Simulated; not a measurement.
A set of 12 reactions (group exchange), with CCSD(T)/CBS values in kJ/mol:

| reaction | ΔE |
| --- | --- |
| `FBSCF` + `FCCl` → `FBC(F)Cl` + `FCS` | 81.0 |
| `N=[CH][GeH2][CH2]Cl` + `CCC` → `CC(C)C=N` + `Cl[CH2][GeH3]` | -6.2 |
| `O[SiH2]SBF` + `COCS` → `FBOCS` + `CS[SiH2]O` | -96.4 |
| `[CH3][SnH2][SiH2]S` + `CF` → `[CH3][SnH2][CH2]F` + `[SiH3]S` | 64.6 |
| `CBB([SiH3])Cl` + CH₄ → `CB([SiH3])Cl` + `BC` | -8.6 |
| `C[Te]/C=C/F` + `[CH3][AlH][SiH3]` → `C[Te][AlH][SiH3]` + `C/C=C\F` | -125.5 |
| `C[Si](C)(C)N` + `CC(C)(C)[N]([GeH3])c1ccccc1` → `C[Si](C)(C)[N]([GeH3])c1ccccc1` + `CC(C)(C)N` | -20.4 |
| `C[SiH](Cl)I` + `C[CH2][Mg][OH]` → `C[CH](C)[Mg][OH]` + `Cl[SiH2]I` | 67.7 |
| `[OH][GeH2][C]#C[SiH](O)F` + `O[SiH](O)O` → `O[SiH](F)[Si](O)(O)O` + `C#[C][GeH2][OH]` | 69.7 |
| `C[SiH2]O` + `[CH3][GeH]([CH3])[Br]` → `[CH3][Ge]([CH3])([CH3])[Br]` + `O[SiH3]` | 6.1 |
| `[NH2][Zn][AlH][F]` + `C#CSC` → `C[S][Zn][NH2]` + `C#[C][AlH][F]` | -142.1 |
| `N[SiH2][SiH](O)F` + `C/N=C/S` → `O[SiH](F)[SiH3]` + `NC/N=C/S` | 94.4 |

Program: an electronic-structure code. Geometries: PBE0-D4/def2-TZVP. ΔE: electronic, gas phase. CBS: MP2 limit from def2 TZ/QZ plus the TZ coupled-cluster correction, frozen cores. This one scheme is used for every species. Double bonds are as drawn, so ΔE can hold a change between cis and trans. DFT in def2-TZVPP. Elements past krypton have def2 core potentials. For Br, Ge, I, Mg, Sn, Te outer-core shells are correlated without core-valence functions, which leaves a few kJ/mol of doubt a bond. Scalar relativity is left out up to krypton. One conformer a species, not always the lowest.

(1) Give the mean, mean absolute and largest difference (level minus CCSD(T)/CBS, kJ/mol) for: r2SCAN-D4, B2PLYP, r2SCAN, PBE0, HF/def2-TZVPP, MP2/def2-TZVPP, SCS-MP2/def2-TZVPP, CCSD/def2-TZVPP, HF/def2-QZVPP, MP2/def2-QZVPP, SCS-MP2/def2-QZVPP, HF/CBS(def2), MP2/CBS(def2), CCSD/CBS(def2). (Best estimate.)

The largest T1 diagnostic in the set is 0.016, for `[NH2][Zn][AlH][F]` (customary mark 0.02).

CCSD(T)/CBS is a level of theory with its own doubt, and the functionals carry their triple-zeta basis error, so these figures describe this set and don't rank the functionals.

Answers

(1) The program gave:
| level | mean | mean absolute | largest |
| --- | --- | --- | --- |
| r2SCAN-D4 | 2.2 | 3.9 | 14.3 |
| B2PLYP | 1.0 | 2.4 | 9.5 |
| r2SCAN | 2.2 | 3.7 | 14.4 |
| PBE0 | 1.7 | 5.8 | 23.7 |
| HF/def2-TZVPP | -3.1 | 6.1 | 14.1 |
| MP2/def2-TZVPP | 0.7 | 2.8 | 10.8 |
| SCS-MP2/def2-TZVPP | -0.1 | 3.1 | 10.7 |
| CCSD/def2-TZVPP | -0.9 | 1.9 | -3.8 |
| HF/def2-QZVPP | -3.1 | 6.4 | 14.7 |
| MP2/def2-QZVPP | 0.9 | 3.2 | 9.3 |
| SCS-MP2/def2-QZVPP | 0.1 | 2.8 | 9.4 |
| HF/CBS(def2) | -3.1 | 6.5 | 14.8 |
| MP2/CBS(def2) | 1.0 | 3.4 | 7.9 |
| CCSD/CBS(def2) | -0.6 | 0.9 | -2.3 |

Wall times of runs on species here (5 to 29 atoms): PBE0-D4/def2-TZVPP single point (48 runs), 0.25 to 7.5 s each on 2 to 11 threads, plus one NVIDIA H100 GPU for 5 of the runs; CCSD(T)/def2-QZVPP single point (6 runs), 4.8 to 29 s each on 2 to 4 threads, plus one NVIDIA H100 GPU for 3 of the runs; PBE0-D4/def2-TZVP relaxation (47 runs), 0.85 s to 7.6 min each on 2 to 11 threads, plus one NVIDIA H100 GPU for 6 of the runs; PBE0-D4/def2-TZVP vibrational analysis (33 runs), 1.7 s to 7.9 min each on 2 to 8 threads, plus one NVIDIA H100 GPU for one of the runs. They ran on various AMD EPYC, Arm Neoverse and Intel Xeon processors (where recorded). Some hosts and some GPUs were shared with other jobs. The program was a development build.
